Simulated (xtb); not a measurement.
HCl2Si, charge +1, singlet, at a GFN2-xTB geometry (a state made from the parent by changing its charge); xtb with GFN2-xTB.

The xtb input:
```
$ xtb coord --gfn 2 --chrg 1 --json

# file coord
$coord
     -3.2303902261      -0.6118016107       0.0064262405  cl
     -0.0127956568       1.1201664542       0.0162029464  si
      3.2435376366      -0.5374962945      -0.0180264566  cl
     -0.0443666120       3.8557340489      -0.0296374252  h
$end
```

**Question.** What does xtb print? Leave out banner, timings and long lists.

**Answer.** 
```
   ID    Z sym.   atoms
    1   17 cl     1, 3
    2   14 si     2
    3    1 h      4

           -------------------------------------------------
          |                Calculation Setup                |
           -------------------------------------------------

           -------------------------------------------------
          |                 G F N 2 - x T B                 |
           -------------------------------------------------

          ...................................................
          :                      SETUP                      :
          :.................................................:
          :  # basis functions                  31          :
          :  # atomic orbitals                  28          :
          :  # shells                           10          :
          :  # electrons                        18          :
          :  max. iterations                   250          :
          :  Hamiltonian                  GFN2-xTB          :
          :  restarted?                      false          :
          :  GBSA solvation                  false          :
          :  PC potential                    false          :
          :  electronic temp.          300.0000000     K    :
          :  accuracy                    1.0000000          :
          :  -> integral cutoff          0.2500000E+02      :
          :  -> integral neglect         0.1000000E-07      :
          :  -> SCF convergence          0.1000000E-05 Eh   :
          :  -> wf. convergence          0.1000000E-03 e    :
          :  Broyden damping             0.4000000          :
          :  net charge                          1          :
          :  unpaired electrons                  0          :
          ...................................................

 iter      E             dE          RMSdq      gap      omega  full diag
   1    -10.9868040 -0.109868E+02  0.177E+01    4.76       0.0  T
   2    -11.0019566 -0.151525E-01  0.121E+01    4.38       1.0  T
   3    -11.0041897 -0.223318E-02  0.237E+00    4.16       1.0  T
   4    -11.0068150 -0.262524E-02  0.106E+00    4.34       1.0  T
   5    -11.0070659 -0.250892E-03  0.238E-01    4.43       1.0  T
   6    -11.0068393  0.226540E-03  0.436E-01    4.53       1.0  T
   7    -11.0067180  0.121377E-03  0.398E-01    4.36       1.0  T
   8    -11.0071463 -0.428363E-03  0.587E-02    4.45       1.0  T
   9    -11.0071516 -0.526626E-05  0.140E-02    4.45       3.6  T
  10    -11.0071518 -0.165091E-06  0.551E-03    4.45       9.1  T
  11    -11.0071514  0.304035E-06  0.120E-02    4.45       4.2  T
  12    -11.0071518 -0.336979E-06  0.349E-03    4.45      14.3  T
  13    -11.0071518 -0.256819E-07  0.296E-04    4.45     168.9  T
  14    -11.0071518  0.371099E-10  0.232E-04    4.45     215.2  T

   *** convergence criteria satisfied after 14 iterations ***

         :::::::::::::::::::::::::::::::::::::::::::::::::::::
         ::                     SUMMARY                     ::
         :::::::::::::::::::::::::::::::::::::::::::::::::::::
         :: total energy             -10.969819649025 Eh    ::
         :: gradient norm              0.001972029667 Eh/a0 ::
         :: HOMO-LUMO gap              4.451283672890 eV    ::
         ::.................................................::
         :: SCC energy               -11.007151575398 Eh    ::
         :: -> isotropic ES            0.124620293019 Eh    ::
         :: -> anisotropic ES         -0.014194185371 Eh    ::
         :: -> anisotropic XC         -0.016392255201 Eh    ::
         :: -> dispersion             -0.002504723413 Eh    ::
         :: repulsion energy           0.037331926373 Eh    ::
         :: add. restraining           0.000000000000 Eh    ::
         :: total charge               1.000000000000 e     ::
         :::::::::::::::::::::::::::::::::::::::::::::::::::::

           -------------------------------------------------
          |                Property Printout                |
           -------------------------------------------------

    * Orbital Energies and Occupations

         #    Occupation            Energy/Eh            Energy/eV
      -------------------------------------------------------------
         1        2.0000           -1.2781784             -34.7810
         2        2.0000           -1.2525164             -34.0827
         3        2.0000           -0.9081806             -24.7129
         4        2.0000           -0.7091543             -19.2971
         5        2.0000           -0.7039422             -19.1552
         6        2.0000           -0.6813917             -18.5416
         7        2.0000           -0.6683445             -18.1866
         8        2.0000           -0.6615809             -18.0025
         9        2.0000           -0.6593328             -17.9414 (HOMO)
        10                         -0.4957512             -13.4901 (LUMO)
        11                         -0.4100820             -11.1589
        12                         -0.3876587             -10.5487
        13                         -0.3488228              -9.4920
        14                         -0.3144269              -8.5560
        15                         -0.2508820              -6.8268
        16                         -0.2156559              -5.8683
        17                         -0.2145890              -5.8393
        18                         -0.2086325              -5.6772
        19                         -0.2085459              -5.6748
        20                         -0.2069536              -5.6315
       ...                                ...                  ...
        28                          0.7076346              19.2557
      -------------------------------------------------------------
                  HL-Gap            0.1635817 Eh            4.4513 eV
             Fermi-level           -0.5775420 Eh          -15.7157 eV

     #   Z          covCN         q      C6AA      α(0)
     1  17 cl       0.807     0.176    93.985    14.830
     2  14 si       2.534     0.523   174.441    28.959
     3  17 cl       0.807     0.176    93.985    14.830
     4   1 h        0.922     0.126     1.568     1.958

 Mol. C6AA /au·bohr⁶  :       1118.577677
 Mol. C8AA /au·bohr⁸  :      56775.817796
 Mol. α(0) /au        :         60.577700

Wiberg/Mayer (AO) data.
largest (>0.10) Wiberg bond orders for each atom

 ---------------------------------------------------------------------------
     #   Z sym  total        # sym  WBO       # sym  WBO       # sym  WBO
 ---------------------------------------------------------------------------
     1  17 cl   1.794 --     2 si   1.632
     2  14 si   4.115 --     1 cl   1.632     3 cl   1.632     4 h    0.851
     3  17 cl   1.794 --     2 si   1.632
     4   1 h    0.984 --     2 si   0.851
 ---------------------------------------------------------------------------

Topologies differ in total number of bonds
Writing topology from bond orders to xtbtopo.mol

molecular dipole:
                 x           y           z       tot (Debye)
 q only:       -0.010       0.869       0.003
   full:       -0.007       0.645       0.009       1.641
molecular quadrupole (traceless):
                xx          xy          yy          xz          yz          zz
 q only:        2.357       0.018       0.803      -0.021      -0.006      -3.160
  q+dip:        5.426       0.059       0.323      -0.042      -0.002      -5.749
   full:        3.598       0.053      -1.023      -0.024       0.033      -2.575

           -------------------------------------------------
          | TOTAL ENERGY              -10.969819649025 Eh   |
          | GRADIENT NORM               0.001972029667 Eh/α |
          | HOMO-LUMO GAP               4.451283672890 eV   |
           -------------------------------------------------

normal termination of xtb
```
